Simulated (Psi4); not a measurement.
C4H9O2Si, charge +1, singlet, geometry from GFN2-xTB (a state made from the parent by changing its charge), atoms displaced at random by about 0.03 Å a coordinate; HF/STO-3G, gradient in Psi4.

Psi4 was given this input:
```
memory 2 GB

molecule mol {
1 1
C    -2.818949   -0.736914    0.038781
C    -1.535379   -1.197628    0.190417
Si   -0.017671   -0.080068    0.055188
O     1.446221   -0.596056    0.157523
C     2.302566   -1.655349    0.293682
O    -0.286897    1.440964   -0.278210
C     0.281143    2.705975   -0.424411
H    -3.068513    0.412244   -0.108056
H    -3.648044   -1.346151    0.157871
H    -1.381619   -2.272896    0.329898
H     2.213409   -2.140776    1.309625
H     3.396260   -1.321315    0.271931
H     2.227406   -2.437918   -0.454436
H     1.406580    2.626001   -0.346562
H     0.066469    3.039388   -1.412039
H    -0.110464    3.395574    0.336596
symmetry c1
no_reorient
no_com
}

set {
  basis sto-3g
  reference rhf
}

gradient('scf')
print_variables()
```

It wrote (shortened):

```
gradient() will perform analytic gradient computation.

   => Loading Basis Set <=

    Name: STO-3G
    Role: ORBITAL
    Keyword: BASIS

         ---------------------------------------------------------
                                   SCF
               by Justin Turney, Rob Parrish, Andy Simmonett
                          and Daniel G. A. Smith
                              RHF Reference
         ---------------------------------------------------------

  ==> Geometry <==

    Molecular point group: c1
    Full point group: C1

    Geometry (in Angstrom), charge = 1, multiplicity = 1:

       Center              X                  Y                   Z               Mass
    ------------   -----------------  -----------------  -----------------  -----------------
         C           -2.818949000000    -0.736914000000     0.038781000000    12.000000000000
         C           -1.535379000000    -1.197628000000     0.190417000000    12.000000000000
         SI          -0.017671000000    -0.080068000000     0.055188000000    27.976926534650
         O            1.446221000000    -0.596056000000     0.157523000000    15.994914619570
         C            2.302566000000    -1.655349000000     0.293682000000    12.000000000000
         O           -0.286897000000     1.440964000000    -0.278210000000    15.994914619570
         C            0.281143000000     2.705975000000    -0.424411000000    12.000000000000
         H           -3.068513000000     0.412244000000    -0.108056000000     1.007825032230
         H           -3.648044000000    -1.346151000000     0.157871000000     1.007825032230
         H           -1.381619000000    -2.272896000000     0.329898000000     1.007825032230
         H            2.213409000000    -2.140776000000     1.309625000000     1.007825032230
         H            3.396260000000    -1.321315000000     0.271931000000     1.007825032230
         H            2.227406000000    -2.437918000000    -0.454436000000     1.007825032230
         H            1.406580000000     2.626001000000    -0.346562000000     1.007825032230
         H            0.066469000000     3.039388000000    -1.412039000000     1.007825032230
         H           -0.110464000000     3.395574000000     0.336596000000     1.007825032230

  Running in c1 symmetry.

  Rotational constants: A =      0.07184  B =      0.06003  C =      0.03313 [cm^-1]
  Rotational constants: A =   2153.67009  B =   1799.50692  C =    993.19848 [MHz]
  Nuclear repulsion =  369.820035539339017

  Charge       = 1
  Multiplicity = 1
  Electrons    = 62
  Nalpha       = 31
  Nbeta        = 31

  ==> Algorithm <==

  SCF Algorithm Type is DF.
  DIIS enabled.
  MOM disabled.
  Fractional occupation disabled.
  Guess Type is SAD.
  Energy threshold   = 1.00e-08
  Density threshold  = 1.00e-08
  Integral threshold = 1.00e-12

  ==> Primary Basis <==

  Basis Set: STO-3G
    Blend: STO-3G
    Number of shells: 32
    Number of basis functions: 48
    Number of Cartesian functions: 48
    Spherical Harmonics?: true
    Max angular momentum: 1

   => Loading Basis Set <=

    Name: (STO-3G AUX)
    Role: JKFIT
    Keyword: DF_BASIS_SCF

  ==> Integral Setup <==

  SCF_SUBTYPE=INCORE selected. In-core MEM_DF algorithm will be used.
  Using in-core AOs.

  ==> MemDFJK: Density-Fitted J/K Matrices <==

    J tasked:                   Yes
    K tasked:                   Yes
    wK tasked:                   No
    Algorithm:                 Core
    Schwarz Cutoff:           1E-12
    Mask sparsity (%):       2.6042
    Fitting Condition:        1E-10

   => Auxiliary Basis Set <=

  Basis Set: (STO-3G AUX)
    Blend: DEF2-UNIVERSAL-JKFIT
    Number of shells: 242
    Number of basis functions: 744
    Number of Cartesian functions: 877
    Spherical Harmonics?: true
    Max angular momentum: 4

  Minimum eigenvalue in the overlap matrix is 2.0720788163E-01.
  Reciprocal condition number of the overlap matrix is 9.2956088328E-02.
[...]
  @DF-RHF Final Energy:  -587.94759392988658
    Total Energy =                       -587.9475939298865796
[...]

       Center              X                  Y                   Z               Mass
    ------------   -----------------  -----------------  -----------------  -----------------
         C           -2.818949000000    -0.736914000000     0.038781000000    12.000000000000
         C           -1.535379000000    -1.197628000000     0.190417000000    12.000000000000
         SI          -0.017671000000    -0.080068000000     0.055188000000    27.976926534650
         O            1.446221000000    -0.596056000000     0.157523000000    15.994914619570
         C            2.302566000000    -1.655349000000     0.293682000000    12.000000000000
         O           -0.286897000000     1.440964000000    -0.278210000000    15.994914619570
         C            0.281143000000     2.705975000000    -0.424411000000    12.000000000000
         H           -3.068513000000     0.412244000000    -0.108056000000     1.007825032230
         H           -3.648044000000    -1.346151000000     0.157871000000     1.007825032230
         H           -1.381619000000    -2.272896000000     0.329898000000     1.007825032230
         H            2.213409000000    -2.140776000000     1.309625000000     1.007825032230
         H            3.396260000000    -1.321315000000     0.271931000000     1.007825032230
         H            2.227406000000    -2.437918000000    -0.454436000000     1.007825032230
         H            1.406580000000     2.626001000000    -0.346562000000     1.007825032230
         H            0.066469000000     3.039388000000    -1.412039000000     1.007825032230
         H           -0.110464000000     3.395574000000     0.336596000000     1.007825032230

  Nuclear repulsion =  369.820035539339017

  ==> Basis Set <==

  Basis Set: STO-3G
    Blend: STO-3G
    Number of shells: 32
    Number of basis functions: 48
    Number of Cartesian functions: 48
    Spherical Harmonics?: true
    Max angular momentum: 1

  ==> DFJKGrad: Density-Fitted SCF Gradients <==

    Gradient:                    1
    J tasked:                  Yes
    K tasked:                  Yes
    wK tasked:                  No
    Integrals threads:           1
    Schwarz Cutoff:          1E-12
    Fitting Condition:       1E-10

   => Auxiliary Basis Set <=

  Basis Set: (STO-3G AUX)
    Blend: DEF2-UNIVERSAL-JKFIT
    Number of shells: 242
    Number of basis functions: 744
    Number of Cartesian functions: 877
    Spherical Harmonics?: true
    Max angular momentum: 4

  -Total Gradient:
     Atom            X                  Y                   Z
    ------   -----------------  -----------------  -----------------
       1       -0.101435053500    -0.086950251824    -0.004822792755
       2        0.045716537496    -0.032139822191     0.015882417036
       3        0.030115379906     0.013231565106     0.002849297795
       4        0.021396214362    -0.052650405511     0.013097095989
       5       -0.073088888698     0.039616688223    -0.051120511294
       6        0.027374193046     0.050998175154    -0.011892156229
       7       -0.064530887688     0.006698102378    -0.021700945275
       8       -0.016293201635     0.068604856487    -0.005978477270
       9        0.042280892220     0.037102508376    -0.001344520483
      10       -0.004043847382    -0.012647850896    -0.001310999235
      11        0.006241698493    -0.008927341045     0.023810093489
      12        0.038367394688     0.000133932932     0.004968450336
      13        0.012065068603     0.003293279134     0.010905651933
      14        0.026425384492    -0.010333552943    -0.002631838387
      15        0.010378752195    -0.017205032006     0.025453344205
      16       -0.000969636599     0.001175148625     0.003835890144

  Variable Map:
  ----------------------------------------------------------------------------
[...]
  Array Variable Map:
  ----------------------------------------------------------------------------
[...]
[...]
```
